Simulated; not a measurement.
```yaml
crystal:
  periodic: [false, false, false]
  atoms:
    - {symbol: Cu, position_ang: [0.759788, -0.054548, -1.470529]}
    - {symbol: Cu, position_ang: [-1.032442, -0.793319, 0.095203]}
    - {symbol: Cu, position_ang: [0.843731, 0.492424, 1.083640]}
    - {symbol: Cu, position_ang: [-1.108350, 1.653312, -0.420581]}
    - {symbol: S, position_ang: [2.279491, -0.858291, -0.033071]}
    - {symbol: S, position_ang: [-1.367345, 0.154984, -2.014308]}
    - {symbol: S, position_ang: [0.680840, -1.926555, 1.037157]}
    - {symbol: S, position_ang: [-1.055724, 1.332003, 1.722479]}
basis:
  gaussian: {orbitals: def2-TZVP}
magnetization: {spin_polarized: true, initial_magnetization: 2}
hamiltonian: {xc: pbe0, dispersion: d4}
scf: {omitted_lower_state_checks: [starts]}
output: {orbitals: {seedname: orbitals}}
```

```sh
$ dft run in.yaml --threads 4 --pin off --events-out ev --progress --plain --max-ram 4787MiB
```

Problem. Does this run fit into the memory that it is given?

Solution. No. It has 328 basis functions, and the program plans for 6 GiB where 5 GiB are given.

Timing: the PBE0-D4/def2-TZVP single point behind this (8 atoms in its input) lasted 4.3 s of wall time on 4 threads of Arm Neoverse V2. The host was shared, and the program was a development build.
